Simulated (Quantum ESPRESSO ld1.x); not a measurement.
The numbers below are computed, except where a source is named.
All-electron atom: the francium ion Fr+ in [Rn]. Level of theory: scalar-relativistic Kohn-Sham, exchange-only B88, spin-unpolarised, spherical densities, point nucleus (ld1.x of Quantum ESPRESSO 7.5).

Normalised radial functions P(r) = r R(r), r in bohr:

```
   r/bohr * 4f, o 5p, + 5f (the largest magnitude, 1.65, reaches the edge; | marks zero, & curves that meet)
 0.002042                             &
 0.002927                             &
 0.004195                             &o
 0.006013                             &o
 0.008618                             & o
  0.01235                             &  o
   0.0177                             &   o
  0.02538                             &     o
  0.03637                             &     o
  0.05214                             +* o
  0.07533                          o  +  *
    0.108                     o       +       *
   0.1548                        o    +              *
   0.2218                             +     o                *
   0.3179                             +           o              *
   0.4557                           o +                     *
   0.6532          o                  +            *
   0.9362          o                  +   *
    1.342                    o       +|*
    1.923                           o+*
    2.757                            +&
    3.951                            +&
    5.709                           + &
    8.183                         +   &
    11.73                         +   &
    16.81                         +   &
     24.1                           + &
    34.54                            +&
    49.51                             &
```

4f: eigenvalue -248.07 eV, 0 radial nodes, <r> = 0.397 bohr, 90 % of the charge inside 0.622 bohr. 5p: eigenvalue -147.51 eV, 3 radial nodes at r = 0.0642, 0.184, 0.442 bohr, <r> = 0.848 bohr, 90 % of the charge inside 1.21 bohr. 5f (empty): eigenvalue -0.931 eV, 1 radial node at r = 0.507 bohr, <r> = 14.6 bohr, 90 % of the charge inside 22.4 bohr.

Run time: the run behind this needed 0.81 s (wall time) on one thread (processor not recorded).
